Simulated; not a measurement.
A set of 12 reactions (redistribution), with CCSD(T)/CBS values in kJ/mol:

```json
{"reaction": "`[SiH3][SiH2][SeH]` + `C[SiH2][AsH]O` → `O[AsH][SiH3]` + `C[SiH2][SiH2][SeH]`", "ΔE": "4.0"}
{"reaction": "`[NH]=[Nb]([NH2])([NH2])[F]` + `[NH2][Ti]([NH2])([Cl])[Cl]` → `[NH]=[Nb]([NH2])([F])[Cl]` + `[NH2][Ti]([NH2])([NH2])[Cl]`", "ΔE": "-1.5"}
{"reaction": "`C#C[SiH2]CCl` + `N[SiH2]C(=O)O` → `C#C[SiH2]C(=O)O` + `N[SiH2]CCl`", "ΔE": "2.4"}
{"reaction": "`BC(C)=S` + `BSBC` → `BSB` + `CBC(C)=S`", "ΔE": "10.8"}
{"reaction": "`[SiH3][SiH2][SnH3]` + `[SiH3][BH][AlH][SiH3]` → `[SiH3]B[SiH2][SiH3]` + `[SiH3][AlH][SnH3]`", "ΔE": "-22.3"}
{"reaction": "`BN[SiH2]F` + `CNBN` → `BN[SiH2]NC` + `NBF`", "ΔE": "45.4"}
{"reaction": "`[OH][W]([OH])([Cl])([Cl])([Cl])[Cl]` + `Cl[Si]Br` → `[OH][W]([Cl])([Cl])([Cl])([Cl])[Cl]` + `O[Si]Br`", "ΔE": "2.4"}
{"reaction": "`[O]=[Nb]([F])([F])[Cl]` + `ClC1O[SiH2]1` → `[O]=[Nb]([F])([Cl])[Cl]` + `FC1O[SiH2]1`", "ΔE": "17.7"}
{"reaction": "`O[SiH](I)CF` + `[OH][Al]([F])[SH]` → `O[SiH](F)I` + `[OH][Al]([SH])[CH2]F`", "ΔE": "45.4"}
{"reaction": "`BCl` + `BN(C)B(C)F` → `CB(F)BCl` + `BNC`", "ΔE": "117.3"}
{"reaction": "`[AlH2][Cl]` + `O[SiH2][AlH][F]` → `O[SiH2][AlH][Cl]` + `[F][AlH2]`", "ΔE": "-4.2"}
{"reaction": "`[NH2][Ga]([SH])[Cl]` + `[CH3][Cd][F]` → `[F][Ga]([SH])[Cl]` + `[CH3][Cd][NH2]`", "ΔE": "30.9"}
```

Isolated molecules relaxed with PBE0-D4/def2-TZVP; ΔE leaves out vibrations. CCSD(T)/CBS adds triple-zeta CCSD(T) − MP2 to the extrapolated MP2 energy (def2 sets, frozen cores). This one scheme is used for every species. DFT in def2-TZVPP. B3LYP here is the variant with VWN-RPA as its local correlation; programs differ in this. def2 core potentials past Kr. For As, Br, Cd, Ga, I, Nb, Se, Sn, Ti, W outer-core shells are correlated without core-valence functions, which leaves a few kJ/mol of doubt a bond. Scalar relativity is left out up to krypton. Each species was taken in one conformer, which may not be the lowest. Close contacts that the SMILES don't draw, and that count in the energies: S···B 2.13 Å in `BC(C)=S`; S···B 2.24 Å in `CBC(C)=S`.

Task: Give the mean, mean absolute and largest difference (level minus CCSD(T)/CBS, kJ/mol) for: PBE-D4, PBE0-D4, B3LYP-D4, ωB97M-V, PBE, r2SCAN, B3LYP, HF/def2-TZVPP, CCSD/def2-TZVPP, HF/def2-QZVPP, MP2/def2-QZVPP, HF/CBS(def2), MP2/CBS(def2), CCSD/CBS(def2). (An estimate is asked.)

Result: Computed: 
```csv
level,mean,mean absolute,largest
PBE-D4,-2.0,3.9,-16.8
PBE0-D4,-1.4,2.7,-9.6
B3LYP-D4,-1.3,1.8,-5.4
ωB97M-V,-0.1,1.8,-4.9
PBE,-1.8,4.3,-20.3
r2SCAN,-0.5,2.4,6.0
B3LYP,-1.0,2.9,-10.8
HF/def2-TZVPP,0.4,3.9,10.5
CCSD/def2-TZVPP,-0.6,2.1,-8.2
HF/def2-QZVPP,0.6,4.1,8.9
MP2/def2-QZVPP,-1.3,3.3,-14.6
HF/CBS(def2),0.6,4.1,8.7
MP2/CBS(def2),-0.9,2.9,-14.1
CCSD/CBS(def2),0.6,1.2,4.5
```

The largest T1 diagnostic in the set is 0.025, for `[NH2][Ti]([NH2])([Cl])[Cl]` (customary mark 0.02).

CCSD(T)/CBS is a level of theory with its own doubt, and the functionals carry their triple-zeta basis error, so these figures describe this set and don't rank the functionals.

Wall times of runs on species here (3 to 14 atoms): PBE-D4/def2-TZVPP single point (48 runs), 0.4 to 15 s each on 2 to 4 threads, plus one NVIDIA H100 GPU for 2 of the runs; B3LYP-D4/def2-TZVPP single point (48 runs), 0.45 to 25 s each on 2 to 4 threads, plus one NVIDIA H100 GPU for 2 of the runs; B97M-V/def2-TZVPP single point (39 runs), 0.9 to 35 s each on 2 to 4 threads, plus one NVIDIA H100 GPU for 2 of the runs; wB97M-V/def2-TZVPP single point (48 runs), 1.1 to 39 s each on 2 to 4 threads, plus one NVIDIA H100 GPU for 2 of the runs; PBE0-D4/def2-TZVP relaxation (48 runs), 1.4 s to 5.4 min each on 2 to 4 threads, plus one NVIDIA H100 GPU for 3 of the runs; PBE0-D4/def2-TZVP vibrational analysis (38 runs), 2.9 s to 4.3 min each on 2 to 4 threads, plus one NVIDIA H100 GPU for 2 of the runs. They ran on various AMD EPYC, Arm Neoverse and Intel Xeon processors (where recorded). Some hosts and some GPUs were shared, so the times are rough. The program was a development build.
